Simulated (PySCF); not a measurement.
The 7-electron isoelectronic series, non-relativistic

Calculated with PySCF 2.14 from differences of total energies of unrestricted determinants, without spin-orbit coupling. Each ion has its own even-tempered basis scaled to its charge (17s10p5d5f4g for the first); frozen: nothing. Ionisation energies in eV.

```tsv
ion	configuration	UHF	LDA	PBE	PBE0	r2SCAN	MP2 (all electrons)	NIST (with spin-orbit, Breit and QED)
Hf⁶⁵⁺	[He] 2s2 2p3 (4S)	15546.1	15537.8	15539.8	15541.7	15546.1	15544.2	15680 ± 30 (t)
W⁶⁷⁺	[He] 2s2 2p3 (4S)	16479.9	16471.3	16473.4	16475.3	16479.9	16477.9	16588 ± 11 (s)
Os⁶⁹⁺	[He] 2s2 2p3 (4S)	17440.9	17431.9	17434.2	17436.2	17440.8	17438.8	17620 ± 50 (t)
Ir⁷⁰⁺	[He] 2s2 2p3 (4S)	17931.6	17922.5	17924.8	17926.8	17931.5	17929.5	18120 ± 60 (t)
Pt⁷¹⁺	[He] 2s2 2p3 (4S)	18429.1	18419.8	18422.2	18424.2	18429.0	18427.0	18630 ± 60 (t)
Hg⁷³⁺	[He] 2s2 2p3 (4S)	19444.6	19435.0	19437.4	19439.5	19444.4	19442.3	19680 ± 90 (t)
Pb⁷⁵⁺	[He] 2s2 2p3 (4S)	20487.2	20477.3	20479.8	20482.0	20487.0	20484.9	20750 ± 100 (t)
Po⁷⁷⁺	[He] 2s2 2p3 (4S)	21557.1	21546.8	21549.4	21551.7	21556.8	21554.6	21860 ± 120 (t)
Rn⁷⁹⁺	[He] 2s2 2p3 (4S)	22654.1	22643.6	22646.3	22648.6	22653.9	22651.6	22990 ± 140 (t)
Ra⁸¹⁺	[He] 2s2 2p3 (4S)	23778.4	23767.5	23770.4	23772.7	23778.1	23775.8	24160 ± 160 (t)
```

Each ion has its own basis, so a series isn't perfectly smooth.

NIST values marked (s) are semi-empirical, (t) theoretical. Open shells are high-spin determinants of the terms that Hund's rules give; for the heavier ions, far from LS coupling, these are not the ground levels.

All relativistic terms are absent from the calculated values; where these lie close to NIST, scalar and spin-orbit shifts of opposite sign can cancel.
